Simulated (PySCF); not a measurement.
A species of formula C6H15NSi2 has this rotational fingerprint, computed with PBE0/pcSseg-1 in PySCF (dipole) on a GFN2-xTB geometry, gas phase:

```
Rotational constants : A = 3337, B = 438.4, C = 409.4 MHz
Dipole components    : |μa| = 1.20 D, |μb| = 0.04 D, |μc| = 0.24 D
Inertial defect      : -69.83 u·Å²
κ                    : -0.98
```

Question: Which structure is it? (One computed conformer of each.)
A. `[SiH3:1][CH2:2][C@@:3]1([N:4]2[CH2:5][CH2:6]2)[CH2:7][CH2:8][SiH2:9]1` with Si1–C2–C3–N4 75°, C2–C3–N4–C5 52°, C3–N4–C5–C6 -115°, C2–C3–C7–C8 142°, C3–C7–C8–Si9 -16°, C7–C8–Si9–C3 13°
B. `[CH3:1][N:2]([CH3:3])[C:4]1=[C:5]([CH2:6][SiH3:7])[CH2:8][SiH2:9]1` with C4–C5–C6–Si7 -105°
C. `[CH3:1][CH2:2]/[CH:3]=[CH:4]/[Si@H:5]1[CH2:6][CH2:7][SiH2:8][NH:9]1` with C1–C2–C3–C4 -123°, C3–C4–Si5–C6 117°, C4–Si5–C6–C7 147°, Si5–C6–C7–Si8 -37°, C6–C7–Si8–N9 27°, C7–Si8–N9–Si5 -6°

Answer: C. It is CC/C=C/[Si@H]1CC[SiH2]N1, a near-prolate asymmetric top, point group C1. The candidates at the same level (rigid rotor, commonest isotopes):

```tsv
SMILES	A (MHz)	B (MHz)	C (MHz)	μa (D)	μb (D)	μc (D)	Δ (u·Å²)	point group	rotor
CC/C=C/[Si@H]1CC[SiH2]N1	3337	438.4	409.4	1.20	0.04	0.24	-69.83	C1	near-prolate asymmetric top
CN(C)C1=C(C[SiH3])C[SiH2]1	1482	840.2	590.0	0.37	0.67	0.09	-86.05	C1	asymmetric top
[SiH3]C[C@@]1(N2CC2)CC[SiH2]1	1427	1020	768.5	0.19	0.55	0.89	-191.76	C1	asymmetric top
```

`[SiH3]C[C@@]1(N2CC2)CC[SiH2]1` has B 133 % too high; `CN(C)C1=C(C[SiH3])C[SiH2]1` has B 92 % too high. No structure here is proved a minimum.

Time and hardware: 3 timed runs behind this (PBE0/pcSseg-1 NMR shielding; inputs of 24 atoms) took 1.7 to 2.8 min of wall time each, on one thread of Arm Neoverse N1 or Intel Xeon at 2.5 GHz. The hosts were shared with other jobs, which can slow a run.
